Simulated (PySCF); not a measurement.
Isomers of C6H13O (doublet state), one GFN2-xTB conformer each. Single-point energies are computed at B3LYP/pcH-1 (PySCF, gas phase, no added dispersion term), electronic only. GFN2-xTB treats the open shell by occupation alone, and not every SCF solution was tested for stability.

Task: Rank them by B3LYP/pcH-1 energy, lowest first (kcal/mol).
A. `[CH3:1][CH:2][C@H:3]([CH3:4])[CH2:5][O:6][CH3:7]` (doublet state) with C1–C2–C3–C4 -148°, C2–C3–C5–O6 -68°, C3–C5–O6–C7 178°
B. `[CH2:1][C@H:2]([CH3:3])[CH2:4][CH2:5][CH2:6][OH:7]` (doublet state) with H–C1–C2–C3 80° and -90°, C1–C2–C4–C5 -66°, C2–C4–C5–C6 178°, C4–C5–C6–O7 -178°, C5–C6–O7–H -56°
C. `[CH3:1][C:2]([CH3:3])([CH3:4])[CH2:5][CH:6][OH:7]` (doublet state) with C2–C5–C6–O7 86°, C5–C6–O7–H 13°
D. `[CH3:1][CH2:2][CH2:3][C@H:4]([CH3:5])[CH:6][OH:7]` (doublet state) with C1–C2–C3–C4 -179°, C2–C3–C4–C5 -175°, C3–C4–C6–O7 -144°, C4–C6–O7–H 18°
E. `[CH2:1][C:2]([CH3:3])([CH3:4])[CH2:5][CH2:6][OH:7]` (doublet state) with H–C1–C2–C3 -101° and 72°, C1–C2–C5–C6 -59°, C2–C5–C6–O7 168°, C5–C6–O7–H 57°
F. `[CH3:1][CH2:2][C@H:3]([CH3:4])[CH:5][O:6][CH3:7]` (doublet state) with C1–C2–C3–C4 -174°, C2–C3–C5–O6 -141°, C3–C5–O6–C7 -176°
G. `[CH3:1][CH:2][CH2:3][C@H:4]([OH:5])[CH2:6][CH3:7]` (doublet state) with C1–C2–C3–C4 -116°, C2–C3–C4–O5 -173°, C3–C4–O5–H -66°, C3–C4–C6–C7 -174°
H. `[CH3:1][C:2]([CH3:3])[CH2:4][CH2:5][CH2:6][OH:7]` (doublet state) with C1–C2–C4–C5 -106°, C2–C4–C5–C6 62°, C4–C5–C6–O7 -177°, C5–C6–O7–H -57°
I. `[CH3:1][C:2]([CH3:3])[O:4][CH:5]([CH3:6])[CH3:7]` (doublet state) with C1–C2–O4–C5 173°, C2–O4–C5–C6 167°
J. `[CH3:1][C:2]([CH3:3])([CH3:4])[CH:5][CH2:6][OH:7]` (doublet state) with C2–C5–C6–O7 -168°, C5–C6–O7–H -49°

Result: I (0.0), C (0.7), D (2.6), G (3.3), H (3.8), J (7.9), F (8.9), B (10.2), E (10.8), A (12.5).

Neighbours under 5.0 kcal/mol apart (C[C](C)OC(C)C and CC(C)(C)C[CH]O; CC(C)(C)C[CH]O and CCC[C@H](C)[CH]O; CCC[C@H](C)[CH]O and C[CH]C[C@H](O)CC; C[CH]C[C@H](O)CC and C[C](C)CCCO; others) can change places with a better method, another conformer or zero-point energy. GFN2-xTB itself gives, in the same order: 0.0, 0.7, 3.4, 7.5, 5.8, 8.7, 6.0, 15.6, 14.1, 12.5. Both levels put the same isomer lowest; measured from each level's own lowest isomer, the values differ by up to 5.4 kcal/mol ([CH2][C@H](C)CCCO: 15.6 against 10.2).

Timing: 10 timed runs behind this (inputs of 20 atoms) needed 51 s to 2.2 min of wall time each (median 78 s), on one thread of various Arm Neoverse and Intel Xeon processors (where recorded). Some hosts were shared with other jobs.
